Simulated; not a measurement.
Hf2+, configuration [Kr] 4d10 4f14 5s1 5p6 5d2 5f1 (not the ground configuration). All-electron calculation, scalar-relativistic Kohn-Sham, PW91, spin-polarised, spherical densities, finite nucleus; open shells are filled with parallel spins first (spin-orbit coupling, left out, can overturn this in heavy ions); Fermi nuclear charge, rms radius 5.347 fm. Program: a radial shooting solver on a logarithmic mesh with Libxc functionals.

Normalised radial functions P(r) = r R(r), r in bohr:

r	5p up	5f up
0.001555	0.0032	0.0000
0.002159	0.0055	0.0000
0.002973	0.0094	0.0000
0.004095	0.0159	0.0000
0.005639	0.0267	0.0000
0.007765	0.0441	0.0000
0.01069	0.0711	0.0000
0.01485	0.1112	0.0000
0.02044	0.1619	0.0001
0.02815	0.2150	0.0002
0.03877	0.2455	0.0007
0.05339	0.2110	0.0020
0.07353	0.0704	0.0051
0.1013	-0.1596	0.0122
0.1406	-0.3412	0.0264
0.1936	-0.2434	0.0484
0.2666	0.1638	0.0744
0.3671	0.5090	0.0928
0.5056	0.3168	0.0896
0.6962	-0.3534	0.0596
0.9665	-0.9315	0.0042
1.331	-0.9616	-0.0717
1.833	-0.5915	-0.1707
2.524	-0.2186	-0.2898
3.476	-0.0439	-0.4057
4.787	-0.0041	-0.4673
6.645	-0.0001	-0.3684
9.152	0.0000	-0.1716
12.6	0.0000	-0.0419
17.36	0.0000	-0.0035

5p up: eigenvalue -60.755 eV, 3 radial nodes at r = 0.0818, 0.238, 0.596 bohr, <r> = 1.31 bohr, 90 % of the charge inside 1.91 bohr. 5f up: eigenvalue -6.571 eV, 1 radial node at r = 0.986 bohr, <r> = 5.30 bohr, 90 % of the charge inside 7.84 bohr.

Time and hardware: the run behind this needed 0.25 s on one thread (processor not recorded).
